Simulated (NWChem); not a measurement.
```tsv
	SMILES	formula	geometry optimised at
A	COB(F)C=O	C2H4BFO2	B3LYP/6-31G* (spherical d)
B	C[Si@@H](Cl)OC#N	C2H4ClNOSi	B3LYP/6-31G* (spherical d)
C	O=C/N=C/[SiH2]Cl	C2H4ClNOSi	B3LYP/6-31G* (spherical d)
D	Cl[Si@H](O)CC#N	C2H4ClNOSi	B3LYP/6-31G* (spherical d)
```

Rank by dipole moment, lowest first, as NWChem gives it at M06-2X/def2-TZVP. Flexible species stand in one conformer each, which need not be the lowest.

A (0.86 D), C (2.65 D), D (3.32 D), B (4.02 D)
